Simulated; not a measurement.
Results of a calculation; reference values are marked as such.
Question: Valence configurations of No II (all share [Rn]). Level of theory: Dirac Kohn-Sham, BLYP, spin-unpolarised, spherical densities, point nucleus; open shells fill j = l - 1/2 first (a radial shooting solver on a logarithmic mesh with Libxc functionals). Order these by energy: 5f14 6d0.5 7s0.5; 5f14 6d1; 5f13 7s1 7p1; 5f13 6d1 7p1; 5f13 7s2; 5f14 7p1; 5f14 7s1; 5f13 6d1 7s1; 5f12 7p3; 5f12 7s1 7p2.

Answer: From the lowest, in eV above it: 5f14 7s1 0.000; 5f14 6d0.5 7s0.5 1.755; 5f14 6d1 3.545; 5f13 7s2 3.735; 5f14 7p1 3.804; 5f13 6d1 7s1 6.561; 5f13 7s1 7p1 8.030; 5f13 6d1 7p1 10.669; 5f12 7s1 7p2 22.072; 5f12 7p3 29.225. NIST lists [Rn] 5f14 7s1 as the ground configuration; this level of theory agrees among the configurations tried. The energies are those of spherical spin-averaged densities, not of single terms.

Run times: 10 timed runs behind this needed 0.29 to 0.34 s of wall time each (median 0.31 s), on one thread (processor not recorded).
